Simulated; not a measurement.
`CCB1C[Te]1`, relaxed with RKS PBE0-D4/def2-TZVP from a PBE-D4/def2-SVP geometry. The force threshold is 0.005 eV/Å; the program also tests the step.

Charge 0, multiplicity 1. Te takes the def2 core potential.

Start:

```xyz
12

C    -0.094    1.386   -0.954
C     0.874    0.601   -0.037
B     0.086   -0.515    0.714
C    -0.505   -1.924    0.593
Te   -1.076   -0.803    2.490
H    -0.887    1.888   -0.364
H    -0.597    0.719   -1.683
H     0.445    2.165   -1.531
H     1.361    1.299    0.676
H     1.678    0.143   -0.655
H    -1.377   -2.130   -0.054
H     0.095   -2.827    0.805
```

**Question.** How much energy does the relaxation release, and in how many steps? (Best estimate.)

**Answer.** The program gave: 7.29 kJ/mol, in 36 steps, 6 of them rejected.

**Question.** Which bonds change most? (Best estimate.)

**Answer.** Computed: C4–Te5 from 2.276 to 2.225 Å; B3–Te5 from 2.141 to 2.120 Å; C1–C2 from 1.548 to 1.527 Å; C4–H11 from 1.105 to 1.086 Å.

**Question.** Give the relaxed structure. (Estimate.)

**Answer.** The calculation gave: 
```xyz
12

C     0.026    1.214   -1.147
C     0.721    0.752    0.132
B     0.094   -0.489    0.810
C    -0.756   -1.729    0.588
Te    0.003   -1.507    2.667
H    -0.996    1.542   -0.944
H    -0.030    0.407   -1.881
H     0.555    2.051   -1.608
H     0.816    1.571    0.852
H     1.759    0.459   -0.090
H    -1.839   -1.665    0.530
H    -0.353   -2.607    0.091
```

Wall-clock times of runs on this molecule (12 atoms): PBE0-D4/def2-SVP single point, 1.2 s; PBE0-D4/def2-TZVP relaxation, 2.4 min; PBE0-D4/def2-TZVP vibrational analysis, 3.6 min. They ran on 4 threads of Arm Neoverse V2. The hosts were shared, so the times are rough. The program was a development build.
